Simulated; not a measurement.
Results of a calculation; reference values are marked as such.
Db II, 104 electrons, occupied as [Hg] 5f14 6p4 6d2 7s2 7p2 (not the ground configuration).

Code: a radial shooting solver on a logarithmic mesh with Libxc functionals. Model: scalar-relativistic Kohn-Sham, revPBE, spin-polarised, spherical densities, finite nucleus; open shells are filled with parallel spins first (spin-orbit coupling, left out, can overturn this in heavy ions); Fermi nuclear charge, rms radius 5.96 fm (estimated from 0.836 A^(1/3) + 0.57 fm).

Energy parts (Ry):
| part | energy |
|---|---|
| total | -78891.4276 |
| kinetic | 99298.0974 |
| electron-nucleus | -205523.6608 |
| Hartree | 28540.7101 |
| exchange-correlation | -1206.5742 |

Orbitals (lengths in bohr, moments of r in powers of bohr; <r^-3> diverges for s and p1/2; r(max) is where P^2 peaks):
orbital  occ.  eigenvalue (Ry)    r(max)      <r^2>      <r>  <r^-3>
1s up       1        -11881.37  0.006213  0.0001756  0.01105       -
1s down     1        -11881.36  0.006213  0.0001756  0.01105       -
2s up       1        -2346.237   0.03880   0.002575  0.04635       -
2s down     1        -2346.227   0.03880   0.002575  0.04635       -
2p up       3        -1839.261   0.03476   0.002515  0.04520   85360
2p down     3        -1839.250   0.03476   0.002515  0.04520   85360
3s up       1        -617.8544    0.1111    0.01660   0.1202       -
3s down     1        -617.8480    0.1111    0.01660   0.1202       -
3p up       3        -481.0908    0.1176    0.01901   0.1279   21840
3p down     3        -481.0842    0.1176    0.01901   0.1279   21840
3d up       5        -386.2387   0.09689    0.01607   0.1173    2102
3d down     5        -386.2306   0.09689    0.01607   0.1173    2102
4s up       1        -170.5691    0.2463    0.07467   0.2572       -
4s down     1        -170.5571    0.2463    0.07467   0.2572       -
4p up       3        -126.1686    0.2703    0.09123   0.2835    6148
4p down     3        -126.1564    0.2703    0.09122   0.2835    6148
4d up       5        -90.01243    0.2727    0.09840   0.2927   552.7
4d down     5        -89.99900    0.2727    0.09839   0.2927   552.7
4f up       7        -54.65558    0.2316    0.09104   0.2805   128.8
4f down     7        -54.64300    0.2316    0.09103   0.2805   128.8
5s up       1        -42.07179    0.4962     0.2971   0.5156       -
5s down     1        -42.04495    0.4963     0.2972   0.5156       -
5p up       3        -27.61867    0.5605     0.3901   0.5896    1654
5p down     3        -27.59635    0.5606     0.3899   0.5895    1654
5d up       5        -14.92470    0.6210     0.5167   0.6749   127.1
5d down     5        -14.89592    0.6210     0.5147   0.6738   127.3
5f up       7         -3.32095    0.7218     0.9322   0.8874   18.22
5f down     7         -3.23974    0.7196     0.9078   0.8767   18.61
6s up       1         -7.75334     1.020      1.352    1.102       -
6s down     1         -7.59468     1.016      1.336    1.095       -
6p up       3         -4.21011     1.236      2.099    1.369   284.8
6p down     1         -3.99149     1.228      2.087    1.364   290.8
6d up       2         -1.37436     1.650      4.483    1.979   12.51
6d down     0         -1.15338     1.659      4.666    2.014   12.08
7s up       1         -1.37439     2.373      7.719    2.631       -
7s down     1         -1.19967     2.388      7.988    2.674       -
7p up       2         -0.72285     3.143      13.89    3.522   37.16
7p down     0         -0.58522     3.208      15.35    3.694   33.05

The highest occupied level is 7p up at -9.835 eV. The configuration is held as typed, so some empty levels lie below it. Summed over all electrons, <r^2> = 87.77 bohr^2, which gives a Langevin (diamagnetic) susceptibility term of -69.5 x 10^-6 cm^3/mol.

Cost: the calculation behind this needed 0.54 s (wall time) on one thread (processor not recorded).
